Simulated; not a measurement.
The cadmium ion Cd+, 47 electrons, occupied as [Kr] 4d9 5s2 (not the ground configuration).

Method: non-relativistic Kohn-Sham, PBE, spin-polarised, spherical densities, point nucleus; open shells are filled with parallel spins first (spin-orbit coupling, left out, can overturn this in heavy ions); relativity is left out, which matters for an element this heavy; computed with a radial shooting solver on a logarithmic mesh with Libxc functionals.

Energy parts (Ry):
total: -10932.72532
kinetic: 10928.26895
electron-nucleus: -25979.61027
Hartree: 4419.05546
exchange-correlation: -300.43945

Orbitals (lengths in bohr, moments of r in powers of bohr):
| orbital | occ. | eigenvalue (Ry) | <r^4> |
|---|---|---|---|
| 1s up | 1 | -1886.223 | 4.577e-06 |
| 1s down | 1 | -1886.223 | 4.577e-06 |
| 2s up | 1 | -274.9980 | 0.0008349 |
| 2s down | 1 | -274.9811 | 0.0008348 |
| 2p up | 3 | -256.4342 | 0.0005498 |
| 2p down | 3 | -256.4217 | 0.0005497 |
| 3s up | 1 | -51.90691 | 0.03773 |
| 3s down | 1 | -51.89912 | 0.03771 |
| 3p up | 3 | -44.36863 | 0.03722 |
| 3p down | 3 | -44.35952 | 0.03719 |
| 3d up | 5 | -30.42328 | 0.03284 |
| 3d down | 5 | -30.40888 | 0.03281 |
| 4s up | 1 | -8.25601 | 1.293 |
| 4s down | 1 | -8.19555 | 1.294 |
| 4p up | 3 | -5.83099 | 1.786 |
| 4p down | 3 | -5.77045 | 1.792 |
| 4d up | 5 | -1.90792 | 5.898 |
| 4d down | 4 | -1.85204 | 6.087 |
| 5s up | 1 | -1.03276 | 95.00 |
| 5s down | 1 | -1.01734 | 98.22 |

The highest occupied level is 5s down at -13.842 eV. Spin moment in Bohr magnetons: 1. The spin density at the nucleus is 0.0131 e/bohr^3 (1s -0.0117, 2s -0.2086, 3s 0.0267, 4s -0.1423, 5s 0.3492). The density falls to 0.001 e/bohr^3 at r = 4.12 bohr.

The calculation behind this took 0.25 s on one thread (processor not recorded).
